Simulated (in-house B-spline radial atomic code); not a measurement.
Radial electron density of No⁺, [Rn] 5f14 7s1. All numbers are computed (scalar-relativistic (X2C) B97-1, spin-polarised, spherical fractional occupations, exact exchange averaged over the configuration; Fermi nucleus of rms radius 5.89892 fm) with a B-spline radial code for spherical atoms, not measured.

One-electron X2C: radii and densities carry no picture-change correction, so inner-shell <1/r> comes out high (for 1s by about 2 % at Z = 33, 5 % at 54, 10 % at 75, 30 % at 118) and <r> low.

Columns: r (bohr), 4πr²n(r) (electrons per bohr), bar.

```
0.000196    12.53 ###
0.000248    16.46 ###
0.000314    21.35 #####
0.000396    27.32 ######
0.000501    34.76 #######
0.000634    43.86 #########
0.000801    54.75 ############
 0.00101    67.51 ##############
 0.00128     82.6 ##################
 0.00162     99.4 #####################
 0.00205    117.4 #########################
 0.00259    135.2 #############################
 0.00328    151.6 ################################
 0.00414    163.6 ###################################
 0.00524    169.3 ####################################
 0.00662    166.8 ###################################
 0.00837    156.4 #################################
  0.0106    142.1 ##############################
  0.0134    132.2 ############################
  0.0169      136 #############################
  0.0214      158 ##################################
  0.0271    189.1 ########################################
  0.0342    207.4 ############################################
  0.0433    196.4 ##########################################
  0.0547    169.4 ####################################
  0.0692    164.5 ###################################
  0.0875    191.4 #########################################
   0.111      200 ##########################################
    0.14    160.5 ##################################
   0.177    131.2 ############################
   0.224    148.1 ###############################
   0.283    142.3 ##############################
   0.358    89.62 ###################
   0.452     57.2 ############
   0.572    55.62 ############
   0.723    47.47 ##########
   0.914    32.02 #######
    1.16    20.46 ####
    1.46    12.36 ###
    1.85    5.928 #
    2.34    2.292 
    2.96   0.8709 
    3.74   0.3822 
    4.73   0.1511 
    5.98  0.04133 
    7.56 0.006447 
    9.55 0.0004505 
    12.1 1.122e-05
```

On this grid the curve has 4 maxima, near 0.00524, 0.0342, 0.111, 0.224 bohr.

The 7s up radial function P(r) = rR(r), positive near the nucleus:

```
r (bohr)          P
0.000196    0.01835
0.000314     0.0239
0.000501    0.03039
0.000801    0.03789
 0.00128    0.04596
 0.00205    0.05342
 0.00328    0.05753
 0.00524    0.05341
 0.00837    0.03426
  0.0134  -0.004778
  0.0214   -0.05272
  0.0342   -0.06663
  0.0547   0.005465
  0.0875    0.09423
    0.14  -0.006506
   0.224    -0.1257
   0.358     0.1146
   0.572    0.07574
   0.914    -0.2808
    1.46   0.003481
    2.34     0.5354
    3.74     0.5497
    5.98      0.202
    9.55    0.02121
```

The calculation behind this needed 1.6 s on one thread (processor not recorded).
